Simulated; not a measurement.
**Molecular dynamics of Os12N**

input.yaml

```yaml
accuracy: low
crystal:
  lattice:
    - [5.48, 0.0, 0.0]
    - [-4.11, 7.118729, 0.0]
    - [0.0, 0.0, 4.32646]
  atoms:
    - { symbol: Os, position: [-0.00735946, -0.01026131, 0.00218483] }
    - { symbol: Os, position: [0.15817084, 0.20348438, 0.49480216] }
    - { symbol: Os, position: [-0.02257789, 0.32166883, 0.00690061] }
    - { symbol: Os, position: [0.15187006, 0.56238989, 0.49378367] }
    - { symbol: Os, position: [0.00272162, 0.66998851, -0.00015631] }
    - { symbol: Os, position: [0.16641966, 0.88651653, 0.50214269] }
    - { symbol: Os, position: [0.50023515, 0.00115646, -0.0017303] }
    - { symbol: Os, position: [0.66291139, 0.21739858, 0.50027257] }
    - { symbol: Os, position: [0.51131879, 0.32506618, 0.00543786] }
    - { symbol: Os, position: [0.69080817, 0.56672783, 0.49218945] }
    - { symbol: Os, position: [0.50589148, 0.68297044, 0.0065094] }
    - { symbol: Os, position: [0.67252331, 0.89749863, 0.49892675] }
    - { symbol: "N", position: [0.33332948, 0.44428654, 0.745362] }
basis:
  ecutwfc: 420.0
kpoints:
  mp_grid: { grid: [3, 2, 3] }
hamiltonian:
  xc: pbe
scf:
  occupations: { method: fermi_dirac, width: 0.1 }
  lower_state_search: "off"
md:
  timestep: 1
  n_steps: 230
  ensemble: nve
  temperature: 1200.0
  initial_velocities: maxwell_boltzmann
  seed: 280547
```

Command:

```bash
$ dft run input.yaml --threads 2 --pin off --max-ram 5120MiB --backend cpu --events-out ev --progress --plain --runs-dir out
```

It starts from a partly relaxed structure (largest force component 0.07 eV/Å).

Output, in part (step lines):

```
md step     0: t =     0.00 fs  T =  1200.0 K  F+E_penalty+E_count = -136994.18985183 eV  E_kin = 1.861344 eV  conserved = -136992.32850785 eV  (7 SCF iters)
md step     1: t =     1.00 fs  T =  1197.4 K  F+E_penalty+E_count = -136994.18574144 eV  E_kin = 1.857234 eV  conserved = -136992.32850734 eV  (6 SCF iters)
md step     2: t =     2.00 fs  T =  1189.5 K  F+E_penalty+E_count = -136994.17347659 eV  E_kin = 1.844985 eV  conserved = -136992.32849192 eV  (6 SCF iters)
md step     3: t =     3.00 fs  T =  1176.5 K  F+E_penalty+E_count = -136994.15333725 eV  E_kin = 1.824876 eV  conserved = -136992.32846132 eV  (6 SCF iters)
md step     4: t =     4.00 fs  T =  1158.8 K  F+E_penalty+E_count = -136994.12584739 eV  E_kin = 1.797431 eV  conserved = -136992.32841599 eV  (6 SCF iters)
md step     5: t =     5.00 fs  T =  1136.9 K  F+E_penalty+E_count = -136994.09176552 eV  E_kin = 1.763408 eV  conserved = -136992.32835716 eV  (3 SCF iters)
md step     6: t =     6.00 fs  T =  1111.3 K  F+E_penalty+E_count = -136994.05206213 eV  E_kin = 1.723775 eV  conserved = -136992.32828705 eV  (3 SCF iters)
md step     7: t =     7.00 fs  T =  1082.9 K  F+E_penalty+E_count = -136994.00788231 eV  E_kin = 1.679674 eV  conserved = -136992.32820878 eV  (2 SCF iters)
[... lines left out ...]
md step   228: t =   228.00 fs  T =   600.1 K  F+E_penalty+E_count = -136993.25878530 eV  E_kin = 0.930762 eV  conserved = -136992.32802372 eV  (3 SCF iters)
md step   229: t =   229.00 fs  T =   596.6 K  F+E_penalty+E_count = -136993.25336256 eV  E_kin = 0.925348 eV  conserved = -136992.32801459 eV  (2 SCF iters)
md step   230: t =   230.00 fs  T =   592.5 K  F+E_penalty+E_count = -136993.24705746 eV  E_kin = 0.919057 eV  conserved = -136992.32800011 eV  (6 SCF iters)
```

The steps, from the saved trajectory:

```
time (fs)  T (K)  potential energy less start (eV)  conserved less start (meV/atom)
        0   1200                             0.000                             0.00
        7   1083                             0.182                             0.02
       14    870                             0.512                             0.05
       21    719                             0.746                             0.03
       28    508                             1.073                             0.02
       35    249                             1.476                             0.07
       42    190                             1.568                             0.05
       49    242                             1.487                             0.03
       56    271                             1.442                             0.06
       63    400                             1.241                             0.05
       70    598                             0.934                             0.03
       77    718                             0.748                             0.03
       84    760                             0.683                             0.04
       91    801                             0.620                             0.03
       98    806                             0.612                             0.03
      105    756                             0.690                             0.04
      112    658                             0.841                             0.04
      119    540                             1.025                             0.05
      126    473                             1.128                             0.05
      133    449                             1.165                             0.04
      140    419                             1.212                             0.05
      147    435                             1.188                             0.05
      154    517                             1.061                             0.04
      161    581                             0.961                             0.04
      168    636                             0.876                             0.05
      175    731                             0.728                             0.03
      182    776                             0.657                             0.03
      189    738                             0.717                             0.04
      196    688                             0.795                             0.05
      203    652                             0.850                             0.04
      210    618                             0.904                             0.05
      217    604                             0.925                             0.05
      224    607                             0.920                             0.04
```

All steps were run. The conserved energy stayed within 0.079 meV per atom of its start (net change 0.039 meV per atom), so the integration is sound. Over the second half the temperature averaged 0.49 of the 1200 K drawn at the start: a run that starts near a minimum puts about half its kinetic energy into the potential. A run of 0.23 ps of so small a system gives no equilibrium averages. Limits of this set-up: coarse k mesh, odd electron count without spin, a small cell, in which the defect meets its images, a typed lattice constant that wasn't relaxed here, low accuracy level.

Mean squared displacements from the first frame to the last, about the centre of mass: Os 0.01 Å², N 0.04 Å².

Last frame:

```xyz
13
Lattice="5.4800 0.0000 0.0000 -4.1100 7.1187 0.0000 0.0000 0.0000 4.3265" Properties=species:S:1:pos:R:3
Os 0.003 -0.095 0.085
Os 0.074 1.485 2.180
Os -1.505 2.270 -0.039
Os -1.560 4.000 2.125
Os -2.723 4.665 -0.063
Os -2.698 6.339 2.158
Os 2.820 0.084 0.037
Os 2.757 1.585 2.171
Os 1.496 2.315 0.103
Os 1.339 3.938 2.076
Os -0.004 4.886 0.039
Os -0.003 6.430 2.098
N 0.027 3.195 3.423
```

Run time: 16 min on 2 threads of AMD EPYC 7B13 (Zen 3), with other jobs on the host, peak memory 0.76 GiB.
